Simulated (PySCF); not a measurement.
CH4BFOS (SMILES COB(F)S), singlet, at a GFN2-xTB geometry; PBE/6-31G, IEF-PCM(2-propanol) in PySCF.

Input for PySCF:
```python
from pyscf import gto, scf, dft, solvent

mol = gto.M(
    atom='''
B     0.283323   -0.129665    0.431267
F     0.967078   -0.174181    1.573700
O     0.153130   -1.270691   -0.222847
C    -0.522392   -1.473744   -1.443816
H    -0.935637   -0.541359   -1.835605
H     0.187896   -1.890541   -2.159352
H    -1.328282   -2.189088   -1.272672
S    -0.388022    1.480272   -0.096686
H     0.073369    2.160577    0.940645
''',
    basis='6-31g',
    charge=0,
    spin=0,
    verbose=4,
)

mf = dft.RKS(mol)
mf.xc = 'pbe'
mf = mf.PCM()
mf.with_solvent.method = 'IEF-PCM'
mf.with_solvent.eps = 19.264
mf.with_solvent.lebedev_order = 41
mf.kernel()
```

Predict the main parts of the log of this PySCF run.


```
PySCF version 2.14.0

[INPUT] verbose = 4
[INPUT] num. atoms = 9
[INPUT] num. electrons = 48
[INPUT] charge = 0
[INPUT] spin (= nelec alpha-beta = 2S) = 0
[INPUT] symmetry False subgroup None
[INPUT] Mole.unit = angstrom
[INPUT] Symbol           X                Y                Z      unit          X                Y                Z       unit  Magmom
[INPUT]  1 B      0.283323000000  -0.129665000000   0.431267000000 AA    0.535402874790  -0.245031337942   0.814976516563 Bohr   0.0
[INPUT]  2 F      0.967078000000  -0.174181000000   1.573700000000 AA    1.827512561092  -0.329154386103   2.973862002228 Bohr   0.0
[INPUT]  3 O      0.153130000000  -1.270691000000  -0.222847000000 AA    0.289373761455  -2.401257978950  -0.421119797681 Bohr   0.0
[INPUT]  4 C     -0.522392000000  -1.473744000000  -1.443816000000 AA   -0.987177809664  -2.784972537721  -2.728416814265 Bohr   0.0
[INPUT]  5 H     -0.935637000000  -0.541359000000  -1.835605000000 AA   -1.768097682010  -1.023020245068  -3.468790722882 Bohr   0.0
[INPUT]  6 H      0.187896000000  -1.890541000000  -2.159352000000 AA    0.355071979901  -3.572604717261  -4.080583886532 Bohr   0.0
[INPUT]  7 H     -1.328282000000  -2.189088000000  -1.272672000000 AA   -2.510089196190  -4.136776782572  -2.405001526402 Bohr   0.0
[INPUT]  8 S     -0.388022000000   1.480272000000  -0.096686000000 AA   -0.733255310306   2.797308669862  -0.182710060080 Bohr   0.0
[INPUT]  9 H      0.073369000000   2.160577000000   0.940645000000 AA    0.138647316033   4.082898801034   1.777561430442 Bohr   0.0

nuclear repulsion = 215.266444623653
number of shells = 35
number of NR pGTOs = 150
number of NR cGTOs = 57
basis = 6-31g
ecp = {}

******** <class 'pyscf.solvent._attach_solvent.PCMRKS'> ********
method = PCMRKS
initial guess = minao
damping factor = 0
level_shift factor = 0
DIIS = <class 'pyscf.scf.diis.CDIIS'>
diis_start_cycle = 1
diis_space = 8
diis_damp = 0
SCF conv_tol = 1e-09
SCF conv_tol_grad = None
SCF max_cycles = 50
direct_scf = True
direct_scf_tol = 1e-13
XC library pyscf.dft.libxc version 7.1.2
    S. Lehtola, C. Steigemann, M. J. T. Oliveira, and M. A. L. Marques,  SoftwareX 7, 1–5 (2018)
XC functionals = pbe
    J. P. Perdew, K. Burke, and M. Ernzerhof,  Phys. Rev. Lett. 77, 3865 (1996)
    J. P. Perdew, K. Burke, and M. Ernzerhof,  Phys. Rev. Lett. 78, 1396 (1997)
    J. P. Perdew, K. Burke, and M. Ernzerhof,  Phys. Rev. Lett. 77, 3865 (1996)
    J. P. Perdew, K. Burke, and M. Ernzerhof,  Phys. Rev. Lett. 78, 1396 (1997)
radial grids:
    Treutler-Ahlrichs [JCP 102, 346 (1995); DOI:10.1063/1.469408] (M4) radial grids

becke partition: Becke, JCP 88, 2547 (1988); DOI:10.1063/1.454033
pruning grids: <function nwchem_prune>
grids dens level: 3
symmetrized grids: False
atomic radii adjust function: <function treutler_atomic_radii_adjust>
small_rho_cutoff = 0
******** <class 'pyscf.solvent.pcm.PCM'> (In testing) ********

WARN: PCM is an experimental feature. It is still in testing.
Features and APIs may be changed in the future.

lebedev_order = 41 (590 grids per sphere)
eps = 19.264
frozen = False
Set gradient conv threshold to 3.16228e-05
Initial guess from minao.
tot grids = 114624
PCM E_diel = -0.000358845411271864
Solvent Energy = -0.000358845411271864
init E= -638.718149815504
  HOMO = -0.285968645112053  LUMO = -0.0324706343439782  gap/eV = 6.89803
PCM E_diel = -0.0135770436846512
Solvent Energy = -0.0135770436846512
cycle= 1 E= -638.081731141987  delta_E= 0.636  |g|= 0.768  |ddm|= 2.91
  HOMO = -0.15617700050106  LUMO = 0.0271653158828031  gap/eV = 4.98900
PCM E_diel = -0.0110636867233978
Solvent Energy = -0.0110636867233978
cycle= 2 E= -637.751501346041  delta_E= 0.33  |g|= 1.53  |ddm|= 1.97
  HOMO = -0.224598661094096  LUMO = 0.0125756717037699  gap/eV = 6.45384
PCM E_diel = -0.00830945642997141
Solvent Energy = -0.00830945642997141
cycle= 3 E= -638.186914385992  delta_E= -0.435  |g|= 0.188  |ddm|= 1.42
  HOMO = -0.238404220386558  LUMO = 0.00730374607301298  gap/eV = 6.68605
PCM E_diel = -0.00859063179532362
Solvent Energy = -0.00859063179532362
cycle= 4 E= -638.19433244513  delta_E= -0.00742  |g|= 0.0587  |ddm|= 0.217
  HOMO = -0.242440099572806  LUMO = 0.00278243436096792  gap/eV = 6.67285
PCM E_diel = -0.00859495590612844
Solvent Energy = -0.00859495590612844
cycle= 5 E= -638.194810612129  delta_E= -0.000478  |g|= 0.0223  |ddm|= 0.0596
  HOMO = -0.239517322817355  LUMO = 0.00406025120566955  gap/eV = 6.62808
PCM E_diel = -0.00851303300396297
Solvent Energy = -0.00851303300396297
cycle= 6 E= -638.194929064305  delta_E= -0.000118  |g|= 0.00453  |ddm|= 0.0293
  HOMO = -0.239664016895516  LUMO = 0.00464037583476506  gap/eV = 6.64786
PCM E_diel = -0.00850880479589264
Solvent Energy = -0.00850880479589264
cycle= 7 E= -638.194934919147  delta_E= -5.85e-06  |g|= 0.00119  |ddm|= 0.00665
  HOMO = -0.239686152196606  LUMO = 0.00449014890522736  gap/eV = 6.64438
PCM E_diel = -0.00851711978068322
Solvent Energy = -0.00851711978068322
cycle= 8 E= -638.194935300857  delta_E= -3.82e-07  |g|= 0.000151  |ddm|= 0.00168
  HOMO = -0.239683976569529  LUMO = 0.00448500452987899  gap/eV = 6.64418
PCM E_diel = -0.00851686545406796
Solvent Energy = -0.00851686545406796
cycle= 9 E= -638.194935305796  delta_E= -4.94e-09  |g|= 5.93e-05  |ddm|= 0.000186
  HOMO = -0.239686441226858  LUMO = 0.00448663224929091  gap/eV = 6.64429
PCM E_diel = -0.00851684639568747
Solvent Energy = -0.00851684639568747
cycle= 10 E= -638.194935306714  delta_E= -9.18e-10  |g|= 4.81e-06  |ddm|= 6.31e-05
  HOMO = -0.23968597458612  LUMO = 0.0044865675355672  gap/eV = 6.64427
PCM E_diel = -0.00851692482070457
Solvent Energy = -0.00851692482070457
Extra cycle  E= -638.194935306719  delta_E= -4.55e-12  |g|= 4.98e-06  |ddm|= 1.61e-05
converged SCF energy = -638.194935306719
```
